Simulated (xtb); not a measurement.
Someone meant to run GFN2-xTB with ALPB(water) (xtb) on FNa (SMILES [F][Na]), singlet, at a GFN2-xTB geometry (such geometries of metal compounds can be far from the true shape).

Here is a job for xtb.
```
$ xtb mol.xyz --gfn 2 --chrg 0 --uhf 0 --alpb water --json

# file mol.xyz
2

Na   -0.00000000   -0.00000000   -0.78691227
F     0.00000000    0.00000000
```

The log (banner, timings and long lists left out):

```
########################################################################
[ERROR] Program stopped due to fatal error
-2- reading geometry input 'mol.xyz' failed
-1- Error: Could not parse coordinates from xyz file
 --> mol.xyz:4:31
  |
4 | F     0.00000000    0.00000000
  |                               ^ expected real value
  |
########################################################################
```

Task: Diagnose this run.

Result: The z coordinate of atom 2 was lost. The program stops before any SCF cycle: `-1- Error: Could not parse coordinates from xyz file`. Mend: give three coordinates.
```diff
-F     0.00000000    0.00000000
+F      0.00000000     0.00000000     0.96178167
```
The mended run converges to -5.04512 Eh.
